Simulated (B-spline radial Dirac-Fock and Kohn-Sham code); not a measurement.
## Rf 6p1/2: cross section and angular parameters

System: the free rutherfordium atom in the configuration [Rn] 5f14 6d2 7s2 (predicted ground configuration); threshold 54.49 eV (orbital energy of the model). Level of theory: Dirac-Hartree-Slater photoionisation with a Latter tail; cross sections with all multipoles, angular parameters from the dipole term and its interference with E2; a B-spline atomic structure program.

Input file task.json (cfg lists n, l and occupation; rrms is the nuclear radius in fm):

```json
{"items": [{
  "Z": 104,
  "q": 0,
  "cfg": [[1, 0, 2], [2, 0, 2], [2, 1, 6], [3, 0, 2], [3, 1, 6], [3, 2, 10], [4, 0, 2], [4, 1, 6], [4, 2, 10], [4, 3, 14], [5, 0, 2], [5, 1, 6], [5, 2, 10], [5, 3, 14], [6, 0, 2], [6, 1, 6], [6, 2, 2], [7, 0, 2]],
  "A": 267,
  "rrms": 5.9532,
  "do": "xps",
  "hv": [56.2, 60, 60.8, 105.0, 143.0, 151.0, 201.0, 220.0, 332.0, 372.0, 519.0, 600, 800, 1040.0, 1220.0, 1253.6, 1560.0, 1800.0, 2000, 2984.4, 3150.0, 3220.0, 3290.0, 4440.0, 5000.0, 5580.0, 6350.0, 7660.0, 8047.8, 12000]
}]}
```

Launch: `python xray2_run.py task.json out`

| hν (eV) | σ (kb) | β | γ | δ |
| --- | --- | --- | --- | --- |
| 105 | 793 | 1.834 | 0.200 | -0.004 |
| 143 | 318 | 1.657 | 0.314 | -0.003 |
| 151 | 270 | 1.614 | 0.327 | -0.002 |
| 201 | 116 | 1.336 | 0.347 | 0.005 |
| 220 | 89.0 | 1.226 | 0.335 | 0.008 |
| 332 | 27.5 | 0.630 | 0.182 | 0.032 |
| 372 | 20.1 | 0.455 | 0.125 | 0.040 |
| 519 | 8.82 | 0.062 | 0.039 | 0.053 |
| 600 | 6.47 | 0.001 | 0.078 | 0.052 |
| 800 | 3.90 | 0.138 | 0.310 | 0.035 |
| 1040 | 2.72 | 0.471 | 0.593 | 0.010 |
| 1220 | 2.25 | 0.700 | 0.733 | -0.004 |
| 1253.6 | 2.18 | 0.738 | 0.752 | -0.006 |
| 1560 | 1.71 | 1.021 | 0.849 | -0.020 |
| 1800 | 1.46 | 1.177 | 0.857 | -0.026 |
| 2000 | 1.30 | 1.276 | 0.836 | -0.029 |
| 2984.4 | 0.810 | 1.540 | 0.606 | -0.031 |
| 3150 | 0.757 | 1.565 | 0.564 | -0.030 |
| 3220 | 0.737 | 1.574 | 0.547 | -0.030 |
| 3290 | ? | ? | ? | ? |
| 4440 | 0.483 | 1.672 | 0.292 | -0.026 |
| 5000 | 0.409 | 1.694 | 0.207 | -0.025 |
| 5580 | 0.348 | 1.708 | 0.140 | -0.023 |
| 6350 | 0.286 | 1.719 | 0.077 | -0.022 |
| 7660 | 0.213 | 1.725 | 0.026 | -0.020 |
| 8047.8 | 0.197 | 1.724 | 0.021 | -0.020 |
| 12000 | 0.0992 | 1.702 | 0.131 | -0.017 |

Problem. Give the values at 3290 eV.

Solution. σ = 0.717 kb, β = 1.583, γ = 0.529, δ = -0.030.

Values without a named source are computed, but for edge energies of neutral atoms, which are taken from tables.
